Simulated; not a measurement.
The same substitution along the group F, Cl, Br.

Computed with an electronic-structure code on PBE0-D4/def2-TZVP structures; ΔE is electronic, products minus reactants. CCSD(T)/CBS is the MP2 limit (def2-TZVPP, def2-QZVPP) plus CCSD(T) − MP2 in def2-TZVPP, frozen cores. This one scheme is used for every species. Functionals use def2-TZVPP. B3LYP here is the variant with VWN-RPA as its local correlation; programs differ in this. For Br outer-core shells are correlated without core-valence functions, which leaves a few kJ/mol of doubt a bond. Scalar relativity is left out up to krypton. One conformer a species, not always the lowest.

```json
{"reaction": "`CNBF` + `N[SiH](O)F` → `CO[SiH](N)F` + `NBF`", "CCSD/CBS(def2) (kJ/mol)": "24", "PBE0-D4 (kJ/mol)": "24", "B3LYP-D4 (kJ/mol)": "19", "HF/CBS(def2) (kJ/mol)": "15"}
{"reaction": "`CNBCl` + `N[SiH](O)Cl` → `CO[SiH](N)Cl` + `NBCl`", "CCSD/CBS(def2) (kJ/mol)": "27", "PBE0-D4 (kJ/mol)": "26", "B3LYP-D4 (kJ/mol)": "21", "HF/CBS(def2) (kJ/mol)": "19"}
{"reaction": "`CNBBr` + `N[SiH](O)Br` → `CO[SiH](N)Br` + `NBBr`", "CCSD/CBS(def2) (kJ/mol)": "26", "PBE0-D4 (kJ/mol)": "26", "B3LYP-D4 (kJ/mol)": "21", "HF/CBS(def2) (kJ/mol)": "19"}
```

Question: Give the CCSD(T)/CBS values in the same order. (Estimate.)

Answer: the program gave: 24, 27, 27 kJ/mol.

Largest T1 diagnostic: 0.012, for `NBF`.

Wall-clock times of runs on species here (6 to 11 atoms): PBE0-D4/def2-TZVPP single point (12 runs), 0.45 to 7.5 s each; PBE0-D4/def2-TZVP vibrational analysis (11 runs), 11 s to 2.7 min each. They ran on 2 to 4 threads of various AMD EPYC, Arm Neoverse and Intel Xeon processors (where recorded). Some hosts were shared, and the program was a development build.
